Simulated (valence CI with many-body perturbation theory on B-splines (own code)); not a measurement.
# Level structure of Rf³¹⁺

Level of theory: valence CI with perturbative core correlation (CI+MBPT): five valence electrons over a frozen Dirac-Fock core [Xe] 4f14, radial functions for each j: 7 s, 7 p, 8 d, 6 f, 4 g, 1 h, with the one-electron correlation potential Σ1 (screened to all orders), the two-electron term Σ2, the three-electron term Σ3, Breit, model QED; selected single and double excitations, second order for the rest, scaled by the run's own slope (own B-spline code, finite nucleus).

The last digits are not significant, and no measured levels were compared; by estimate large intervals hold to a few tenths of a per cent, small ones and those within an open d or f shell to about a per cent. Among the levels kept, up to 290 cm⁻¹ of a level comes from second order outside the variational space, and about a tenth of that is noise between levels of different J, which matters for small intervals. Only levels of the ground parity were solved; by the run's estimate the other parity begins above the list, which can be wrong where configurations are misplaced.

Levels 1 to 33 of 33, with energies above the lowest level, (5d3/2^4 5d5/2) J=5/2. "Leading %" is the weight of the configuration and term that name the level; weights of strongly mixed levels are sums over their largest components and can fall short, so below about 35 % the name and the second component can differ from the true leading terms, or belong to a minority configuration. In the jj column 3d3/2^4 stands for four electrons in 3d with j = 3/2. Lifetimes count E1, E2, E3, M1 and M2 decay at the calculated energies, and are blank where another channel may lead or the interval is too uncertain; long ones can be off by a factor of two.

```tsv
No.	Configuration	Term	J	E (cm⁻¹)	Leading %	Lifetime	Leading jj
1	5d5	2D	5/2	0	26		5d3/2^4 5d5/2 (98 %)
2	5d5	6S	5/2	164580	33	7.06 μs	5d3/2^3 5d5/2^2 (96 %)
3	5d5	4G	7/2	190930	31	14.7 μs	5d3/2^3 5d5/2^2 (99 %)
4	5d5	4D	3/2	194290	39	6.94 μs	5d3/2^3 5d5/2^2 (99 %)
5	5d5	2H	11/2	197600	45		5d3/2^3 5d5/2^2 (99 %)
6	5d5	2G	9/2	207200	34	4.97 ms	5d3/2^3 5d5/2^2 (98 %)
7	5d5	2D	5/2	214570	36	276 μs	5d3/2^3 5d5/2^2 (97 %)
8	5d5	4P	1/2	222430	37	1.14 ms	5d3/2^3 5d5/2^2 (95 %)
9	5d5	2F	7/2	224090	40	372 μs	5d3/2^3 5d5/2^2 (98 %)
10	5d5	2D	3/2	262720	64	76.0 μs	5d3/2^3 5d5/2^2 (95 %)
11	5d5	6S	5/2	353290	37	3.48 μs	5d3/2^2 5d5/2^3 (95 %)
12	5d5	4D	7/2	373420	52	6.11 μs	5d3/2^2 5d5/2^3 (99 %)
13	5d5	4G	11/2	377820	50	9.08 μs	5d3/2^2 5d5/2^3 (99 %)
14	5d5	4G	9/2	380640	64	9.10 μs	5d3/2^2 5d5/2^3 (98 %)
15	5d5	4D	1/2	387550	78	4.89 μs	5d3/2^2 5d5/2^3 (98 %)
16	5d5	2I	13/2	392110	100	44.7 μs	5d3/2^2 5d5/2^3 (100 %)
17	5d5	4P	3/2	393420	53	3.61 μs	5d3/2^2 5d5/2^3 (98 %)
18	5d5	2F	5/2	395030	42	6.43 μs	5d3/2^2 5d5/2^3 (98 %)
19	5d5	2H	9/2	409900	52	5.53 μs	5d3/2^2 5d5/2^3 (99 %)
20	5d5	2G	7/2	413620	61	17.9 μs	5d3/2^2 5d5/2^3 (99 %)
21	5d5	4F	5/2	416080	65	5.23 μs	5d3/2^2 5d5/2^3 (99 %)
22	5d5	2D	3/2	416900	83	13.2 μs	5d3/2^2 5d5/2^3 (95 %)
23	5d5	4P	1/2	430000	48	7.20 μs	5d3/2^2 5d5/2^3 (92 %)
24	5d5	2G	7/2	432930	48	10.3 μs	5d3/2^2 5d5/2^3 (98 %)
25	5d5	2G	9/2	451370	80	18.7 μs	5d3/2^2 5d5/2^3 (98 %)
26	5d5	2P	3/2	480150	74	17.4 μs	5d3/2^2 5d5/2^3 (98 %)
27	5d5	2D	5/2	490880	81	10.5 μs	5d3/2^2 5d5/2^3 (96 %)
28	5d5	4P	5/2	567350	34	2.28 μs	5d3/2 5d5/2^4 (97 %)
29	5d5	2F	7/2	588400	29	3.32 μs	5d3/2 5d5/2^4 (99 %)
30	5d5	4D	3/2	593340	32	2.69 μs	5d3/2 5d5/2^4 (98 %)
31	5d5	2H	11/2	595340	54	4.24 μs	5d3/2 5d5/2^4 (99 %)
32	5d5	2G	9/2	607620	50	4.67 μs	5d3/2 5d5/2^4 (98 %)
33	5d5	2D	5/2	616980	57	4.22 μs	5d3/2 5d5/2^4 (96 %)
```

The ionisation energy to 5d4 3P_0 of the next ion comes out as 973.28 eV (NIST: 972 ± 4 eV (theoretical)). All 33 levels together are meant to be complete up to 619250 cm⁻¹.

The calculation behind this took 3.2 min of wall time on one thread of Arm Neoverse V1. The host was shared with other jobs, which can slow a run.
